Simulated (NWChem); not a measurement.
Molecule: BH3OF2; SMILES of its parts B(F)F.O

```xyz
7

B     -0.4761     0.3079     0.0000
H     -1.6927     0.2519     0.0000
F      0.1539     0.7002     1.1519
F      0.1539     0.7002    -1.1519
O      0.0105    -1.4351     0.0000
H      0.6097    -1.4568     0.7769
H      0.6097    -1.4568    -0.7769
```
Atoms are numbered in this order, from 1.

Geometry: optimised at PBE-D3(BJ)/def2-SVP.

Symmetry labels are those of Cs in the frame above (b1 and b2, or b-type labels, depend on it). States above −ε(HOMO) = 7.8 eV lie in this functional's continuum and hang on the basis.

Task: List the 4 lowest vertical singlet excitations from LDA (Slater exchange, VWN5)/6-31+G* (spherical d), full TDDFT (NWChem).

Result: 
| state | energy (eV) | oscillator strength | symmetry | leading excitation (squared amplitude) |
|---|---|---|---|---|
| S1 | 6.54 | 0.061 | a' | HOMO → LUMO (0.99) |
| S2 | 7.87 | 0.004 | a" | HOMO−1 → LUMO (1.00) |
| S3 | 8.10 | 0.043 | a' | HOMO−2 → LUMO (0.98) |
| S4 | 8.32 | 0.039 | a" | HOMO → LUMO+1 (0.94) |
